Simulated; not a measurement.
Correlation energies from several functionals, in hartree. Species: Cu [Ar] 3d10 4s1; Eu2+ [Xe] 4f7; Ge3+ [Ar] 3d10 4s1; Fr [Rn] 7s1; Rn [Rn]. All-electron calculation, non-relativistic Kohn-Sham, r2SCAN, spin-polarised, spherical densities, point nucleus; meta-GGA in the generalised Kohn-Sham scheme. Program: a radial shooting solver on a logarithmic mesh with Libxc functionals. Every spin shell is full or empty, so the densities are truly spherical. Functionals are evaluated on that one density, not self-consistently.

| functional | Cu | Eu2+ | Ge3+ | Fr | Rn |
|---|---|---|---|---|---|
| PW92 | -2.5449 | -6.1125 | -2.7121 | -9.0772 | -8.9915 |
| VWN5 | -2.5572 | -6.1388 | -2.7252 | -9.1130 | -9.0270 |
| PZ | -2.5400 | -6.1053 | -2.7076 | -9.0878 | -9.0019 |
| Wigner | -1.5132 | -3.2191 | -1.5359 | -4.6658 | -4.6461 |
| Chachiyo | -2.5048 | -6.0304 | -2.6728 | -8.9806 | -8.8947 |
| PBE | -1.3434 | -3.4919 | -1.4277 | -5.3699 | -5.3257 |
| PBEsol | -1.5406 | -3.9304 | -1.6326 | -6.0043 | -5.9537 |
| LYP | -1.3695 | -3.2028 | -1.4363 | -4.7025 | -4.6678 |
| P86 | -1.5265 | -3.9402 | -1.6181 | -6.0379 | -5.9846 |
| PW91 | -1.4583 | -3.7635 | -1.5537 | -5.7571 | -5.7083 |
| AM05 | -2.3420 | -5.7273 | -2.5040 | -8.5635 | -8.4812 |
| revTPSS | -1.3687 | -3.5274 | -1.4488 | -5.4116 | -5.3689 |
| SCAN | -1.3647 | -3.5173 | -1.4307 | -5.3937 | -5.3419 |
| r2SCAN | -1.3718 | -3.5331 | -1.4393 | -5.4138 | -5.3618 |
| B95 | -1.5999 | -4.3114 | -1.7260 | -6.6735 | -6.6058 |

Time and hardware: 5 timed runs behind this needed 0.18 to 0.34 s of wall time each (median 0.27 s), on one thread (processor not recorded).
